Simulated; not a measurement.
Values are calculated unless marked as measured or tabulated.
All-electron atom: Db2+ in [Rn] 5f13 6d3 7s1 (not the ground configuration).

Code: a radial shooting solver on a logarithmic mesh with Libxc functionals. Model: Dirac Kohn-Sham, BLYP, spin-unpolarised, spherical densities, finite nucleus; open shells fill j = l - 1/2 first; Fermi nuclear charge, rms radius 5.96 fm (estimated from 0.836 A^(1/3) + 0.57 fm).

Energy parts (hartree):
part                        energy
total                  -39719.1893
kinetic                 53126.3997
electron-nucleus      -106615.4214
Hartree                 14387.6725
exchange-correlation     -617.8401

Orbitals (lengths in bohr, moments of r in powers of bohr; <r^-3> diverges for s and p1/2):
orbital  occ.  eigenvalue (hartree)      <r^2>  <r^-3>   <1/r>      <r>
1s1/2       2             -5920.688  0.0001759       -   159.1  0.01106
2s1/2       2             -1167.233   0.002528       -   41.68  0.04547
2p1/2       2             -1133.449   0.001673       -   41.91  0.03592
2p3/2       4             -855.1475   0.002824   57780   26.61  0.04809
3s1/2       2             -307.2989    0.01652       -   14.85   0.1195
3p1/2       2             -291.1947    0.01457       -   14.82   0.1111
3p3/2       4             -224.9109    0.02056   15220   10.75   0.1328
3d3/2       4             -199.6416    0.01516    2744   10.65   0.1136
3d5/2       6             -187.4420    0.01671    1929   9.961   0.1197
4s1/2       2             -84.85855    0.07478       -   6.358   0.2570
4p1/2       2             -77.18408    0.07317       -   6.263   0.2531
4p3/2       4             -58.80007    0.09803    4315   4.872   0.2937
4d3/2       4             -46.76245    0.09431   751.4   4.703   0.2861
4d5/2       6             -43.60495     0.1017   511.0   4.459   0.2974
4f5/2       6             -27.75174    0.08958   135.6   4.233   0.2781
4f7/2       8             -26.84990    0.09289   124.3   4.142   0.2834
5s1/2       2             -20.98297     0.2979       -   2.914   0.5159
5p1/2       2             -17.69572     0.3134       -   2.806   0.5280
5p3/2       4             -12.71213     0.4193    1162   2.267   0.6111
5d3/2       4              -7.90708     0.4915   177.6   2.054   0.6581
5d5/2       6              -7.17814     0.5325   118.2   1.954   0.6850
5f5/2       6              -1.73094     0.8989   19.95   1.509   0.8708
5f7/2       7              -1.60396     0.9508   17.82   1.467   0.8946
6s1/2       2              -3.82618      1.359       -   1.242    1.103
6p1/2       2              -2.76438      1.625       -   1.125    1.203
6p3/2       4              -1.89097      2.376   188.8  0.8928    1.454
6d3/2       3              -0.75831      4.754   15.31  0.6283    2.032
6d5/2       0              -0.69796      5.356   9.551  0.5887    2.156
7s1/2       1              -0.77805      8.291       -  0.4654    2.727

The highest occupied level is 6d3/2 at -20.635 eV. Summed over all electrons, <r^2> = 61.41 bohr^2, which gives a Langevin (diamagnetic) susceptibility term of -48.6 x 10^-6 cm^3/mol. The density falls to 0.001 e/bohr^3 at r = 4.10 bohr.

The run behind this took 0.2 s of wall time on one thread (processor not recorded).
